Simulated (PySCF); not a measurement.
CH2O, charge +1, doublet, geometry from GFN2-xTB (a state made from the parent by changing its charge; the spin is typed, not shown lowest).

Input for PySCF:
```python
from pyscf import gto, scf, mp

mol = gto.M(
    atom='''
O    -0.032826    0.015634    0.660001
C     0.024264   -0.011556   -0.487850
H     0.034811    0.877051   -1.199067
H     0.082215   -0.932787   -1.153838
''',
    basis='3-21g',
    charge=1,
    spin=1,
    verbose=3,
)

mf = scf.UHF(mol)
mf.kernel()

pt = mp.MP2(mf, frozen=2)
pt.kernel()
print('E(MP2) = %.10f' % pt.e_tot)
```

Question: What does this run give for the total energy, SCF-reference <S^2>, SCF-reference HOMO energy, number of basis functions, MP2 correlation energy, SCF-reference Mulliken (on the basis functions themselves) charges in atom order?

Answer: 
The total energy is -113.042399 Ha and the SCF-reference <S^2> is 0.801. The SCF-reference HOMO energy comes out as -23.19 eV. The number of basis functions comes out as 22 and the MP2 correlation energy is -0.1804 Eh. The SCF-reference Mulliken (on the basis functions themselves) charges in atom order is O1 -0.04, C2 0.16, H3 0.44, H4 0.44.

These values belong to the state on which the SCF converged, which isn't shown to be the lowest.
